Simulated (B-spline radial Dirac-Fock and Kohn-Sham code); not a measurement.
Energy-loss ionisation edge N1 of Np

System: the free neptunium atom in the configuration [Rn] 5f4 6d1 7s2. Calculated with a radial atomic solver, using the first Born approximation with generalised oscillator strengths from a Dirac-Hartree-Slater potential (longitudinal and transverse terms; continuum final states only, so no white lines or fine structure). The edge is taken at 1501.0 eV (tabulated value).

Partial cross sections σ(β, Δ) in barn, integrated over a window Δ above the edge and up to the collection semi-angle β, for parallel illumination:

```tsv
E₀ (kV)	β (mrad)	Δ = 25 eV	Δ = 50 eV	Δ = 100 eV	Δ = 200 eV	Δ = 300 eV
60	5	0.662	1.28	2.41	4.30	5.80
80	5	0.868	1.68	3.17	5.66	7.65
80	10	2.75	5.34	10.1	18.2	24.8
80	20	6.50	12.7	24.2	44.3	61.1
80	50	13.7	26.9	52.0	97.3	136
80	100	20.2	40.2	79.4	155	223
100	5	1.06	2.06	3.88	6.96	9.41
100	10	3.12	6.06	11.5	20.8	28.5
100	20	6.71	13.1	25.1	46.0	63.7
120	50	12.5	24.7	48.0	90.5	128
120	100	17.6	35.0	69.3	137	200
200	50	11.3	22.3	43.7	83.7	119
300	20	?	?	?	?	?
300	50	10.7	21.2	41.7	81.2	117
```

Question: Give the row for 300 kV and 20 mrad.

Answer: 7.01 b for 25 eV, 13.8 b for 50 eV, 26.6 b for 100 eV, 49.6 b for 200 eV, 69.5 b for 300 eV.
